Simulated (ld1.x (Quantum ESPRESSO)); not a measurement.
# Pseudopotential generation for I: RRKJ, PW91, scalar-relativistic.

Input for ld1.x (Quantum ESPRESSO) 7.5:

```
&input
   title='I', zed=53., rel=1, dft='PW91', iswitch=3,
   config='[Kr] 4d10 5s2 5p3',
   nld=3, rlderiv=1.50, eminld=-17.0, emaxld=5.0, deld=0.04
 /
 &inputp
   pseudotype=2, tm=.false., rho0=0.005, lloc=0,
   nlcc=.false.,
   file_pseudopw='I.UPF', file_wfcaegen='ae.wfc', file_wfcncgen='nc.wfc', file_beta='beta', file_chi='chi'
 /
3
4P  2  1   6.00   0.00  1.35  1.35  0.0
4D  3  2  10.00   0.00  1.20  1.20  0.0
4S  1  0   2.00   0.00  1.30  1.30  0.0
 &test
   configts(1)='4s2 4p6 4d10 5s2 5p3'
 /
```

Command:

```bash
ld1.x < I.in > I.out
```

Output (shortened: banner, matrices, multipoles, cross overlaps and the repeated all-electron block are left out):

```
Program LD1 v.7.5
     --------------------------- All-electron run ----------------------------

     I
     scalar relativistic calculation

     atomic number is 53.00
     dft =PW91   lsd =0 sic =0 latt =0  beta=0.20 tr2=1.0E-14
     Exchange-correlation= PW91
                           (   1   4   2   2   0   0   0)
     mesh =1247 r(mesh) =  99.95380 a.u. xmin = -7.00 dx = 0.01250
     1 Ry =  13.60569312 eV, c = 137.03599908

     n l     nl                  e(Ry)          e(Ha)          e(eV)
     1 0     1S 1( 2.00)     -2426.1656     -1213.0828    -33009.6640
     2 0     2S 1( 2.00)      -376.1374      -188.0687     -5117.6105
     2 1     2P 1( 6.00)      -337.7726      -168.8863     -4595.6301
     3 0     3S 1( 2.00)       -77.1192       -38.5596     -1049.2606
     3 1     3P 1( 6.00)       -64.6877       -32.3438      -880.1204
     4 0     4S 1( 2.00)       -14.7758        -7.3879      -201.0355
     4 1     4P 1( 6.00)       -10.8781        -5.4391      -148.0042
     3 2     3D 1(10.00)       -46.0645       -23.0323      -626.7400
     4 2     4D 1(10.00)        -5.1927        -2.5964       -70.6506
     5 0     5S 1( 2.00)        -2.6536        -1.3268       -36.1036
     5 1     5P 1( 3.00)        -1.8050        -0.9025       -24.5587

     final scf error:  7.1E-15 reached in  31 iterations

     Etot =  -14232.493250 Ry,   -7116.246625 Ha, -193642.935532 eV

     Ekin =   14939.639782 Ry,    7469.819891 Ha,  203264.154244 eV
     Encl =  -34360.533940 Ry,  -17180.266970 Ha, -467498.880328 eV
     Eh   =    5551.159720 Ry,    2775.579860 Ha,   75527.375629 eV
     Exc  =    -362.758812 Ry,    -181.379406 Ha,   -4935.585077 eV

     normalization and overlap integrals

     s(1S/1S) =  1.000000  <r> =   0.0272  <r2> =    0.0010  r(max) =   0.0175
     s(2S/2S) =  1.000000  <r> =   0.1172  <r2> =    0.0162  r(max) =   0.0995
     s(2P/2P) =  1.000000  <r> =   0.1025  <r2> =    0.0128  r(max) =   0.0794
     s(3S/3S) =  1.000000  <r> =   0.3141  <r2> =    0.1128  r(max) =   0.2843
     s(3P/3P) =  1.000000  <r> =   0.3121  <r2> =    0.1130  r(max) =   0.2807
     s(4S/4S) =  1.000000  <r> =   0.7397  <r2> =    0.6180  r(max) =   0.6820
     s(4P/4P) =  1.000000  <r> =   0.7915  <r2> =    0.7138  r(max) =   0.7169
     s(3D/3D) =  1.000000  <r> =   0.2886  <r2> =    0.0986  r(max) =   0.2327
     s(4D/4D) =  1.000000  <r> =   0.9184  <r2> =    0.9865  r(max) =   0.7728
     s(5S/5S) =  1.000000  <r> =   1.8734  <r2> =    3.9438  r(max) =   1.6773
     s(5P/5P) =  1.000000  <r> =   2.2066  <r2> =    5.5035  r(max) =   1.9246

     ------------------------ End of All-electron run ------------------------

     --------------------- Generating NC pseudopotential ---------------------

      Generating local pot.: lloc=0, matching radius rcloc =   1.3000

      Wfc   4P  rcut= 1.356  Estimated cut-off energy=      101.45 Ry
      This function has    0 nodes for 0 < r <    1.356

      Wfc   4D  rcut= 1.197  Estimated cut-off energy=      165.02 Ry
      This function has    0 nodes for 0 < r <    1.197

       Warning: n=2, l=0 expected 1 nodes, found 2
       Setting wfc to zero for this iteration
       (This warning will only be printed once per wavefunction)

     ------------------- End of pseudopotential generation -------------------

     Computing logarithmic derivative in   1.50829

       Warning: n=2, l=1 expected 0 nodes, found 1
       Setting wfc to zero for this iteration
       (This warning will only be printed once per wavefunction)

       Warning: n=3, l=2 expected 0 nodes, found 1
       Setting wfc to zero for this iteration
       (This warning will only be printed once per wavefunction)

       Warning: n=3, l=1 expected 1 nodes, found 2
       Setting wfc to zero for this iteration
       (This warning will only be printed once per wavefunction)

     Message from routine run_pseudo:
     Warning: convergence not achieved
     Computing logarithmic derivative in   1.50829
     Computing the partial wave expansion
       no projector for channel:   0
     R is outside the sphere for l=    1 j= 0.00
     R is outside the sphere for l=    2 j= 0.00

     ---------------------- Testing the pseudopotential ----------------------

     I
     scalar relativistic calculation

     atomic number is 53.00   valence charge is 25.00
     dft =PW91   lsd =0 sic =0 latt =0  beta=0.20 tr2=1.0E-14
     mesh =1247 r(mesh) =  99.95380 xmin = -7.00 dx = 0.01250

     n l     nl             e AE (Ry)        e PS (Ry)    De AE-PS (Ry)
     1 0     4S   1( 2.00)      -14.77584      -14.77583       -0.00001
     2 1     4P   1( 6.00)      -10.87811      -10.87810       -0.00000
     3 2     4D   1(10.00)       -5.19272       -5.19274        0.00002
     2 0     5S   1( 2.00)       -2.65357       -3.40105        0.74749  !
     3 1     5P   1( 3.00)       -1.80503       -2.06702        0.26199  !

     eps = 8.5E-11  iter =201

     Etot =  -14232.493250 Ry,   -7116.246625 Ha, -193642.935532 eV
     Etotps =  -616.673881 Ry,    -308.336941 Ha,   -8390.275584 eV

     Ekin =     220.759357 Ry,     110.379679 Ha,    3003.584071 eV
     Encl =   -1225.292263 Ry,    -612.646132 Ha,  -16670.950518 eV
     Ehrt =     470.388769 Ry,     235.194385 Ha,    6399.965244 eV
     Ecxc =     -44.100972 Ry,     -22.050486 Ha,    -600.024295 eV
     Epseu=     -38.428773 Ry,     -19.214386 Ha,    -522.850087 eV

     ---------------------- End of pseudopotential test ----------------------
```

Generation and configuration tests took about 5.9 s on one core of a shared server CPU.
